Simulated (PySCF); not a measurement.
**TDDFT excited states: C5H7N5**

Species: C5H7N5.
Cartesian coordinates in Å at the PBE0-D3(BJ)/def2-SVP level; atoms count from 1:
```
atom  x, y, z in Å
C1    -3.9177    0.0832   -0.0200
N2    -2.6325   -0.3484    0.4375
C3    -1.6171   -0.0588   -0.2588
C4    -0.2551   -0.4491    0.1167
N5     0.0591   -1.1373    1.2113
N6     1.3761   -1.2432    1.1150
C7     1.8361   -0.6394   -0.0062
C8     3.2433   -0.5803   -0.4132
N9     3.6631   -0.0184   -1.4689
N10    0.8120   -0.1232   -0.6558
H11   -3.8977    0.6485   -0.9733
H12   -4.3894    0.7100    0.7548
H13   -4.5745   -0.7942   -0.1412
H14   -1.6696    0.5102   -1.2084
H15    1.9008   -1.7340    1.8306
H16    3.9697   -1.0644    0.2608
H17    2.8602    0.3772   -1.9769
```

Computed, not measured: PySCF, TDDFT CAM-B3LYP/def2-SVPD, vertical, gas phase, core orbitals frozen in the response.

```tsv
state	E (eV)	ν̃ (cm⁻¹)	f	symmetry	main configurations (H = HOMO, L = LUMO)
S1	4.50	36310	0.0006	–	H-1→L+1 (94%)
S2	4.74	38250	0.0048	A″	H-2→L (88%)
S3	5.53	44620	0.347	A′	H→L (87%)
S4	5.73	46230	0.0031	A″	H-4→L (82%)
S5	5.88	47410	0.307	A′	H→L+1 (89%)
S6	6.20	50010	0.0000	–	H-4→L+1 (42%), H-1→L (23%), H-2→L+1 (16%)
```

The lowest singlet comes at 275 nm (434 kJ/mol) in the ultraviolet; it is very weak; its leading configuration is HOMO-1→LUMO+1 (94%). The most intense listed level is S3 at 5.53 eV (224 nm, f = 0.347), 1.03 eV above S1. Löwdin shares by element: HOMO nitrogen 48% or more, carbon 13% or more (atoms not listed hold the other 39%); LUMO nitrogen 39% or more, carbon 36% or more (atoms not listed hold the other 26%). Orbital energies (eV): HOMO-3 -10.11, HOMO-2 -9.76, HOMO-1 -8.97, HOMO -8.85, LUMO -0.78, LUMO+1 -0.23, LUMO+2 1.02. Weighted by f, the mean energy of these states is 5.69 eV. Of the 6 states listed, 2 reach f = 0.01 and 1 stays under 0.0005. No computed singlet lies in the visible range (380 to 750 nm); the lowest, at 275 nm, stands 1.24 eV above its violet end (3.26 eV). Symmetry labels in Cs follow from the direction of the transition dipole and are given only for states with f of 0.002 or more. Only the lowest 6 singlets were computed, as vertical energies without vibronic structure.

One conformer stands for the species.

The TDDFT CAM-B3LYP/def2-SVPD run behind this (17 atoms in its input) needed 81 s of wall time on one thread of Arm Neoverse V1, with a peak memory of 1.3 GiB. The host was shared, so the time is rough.
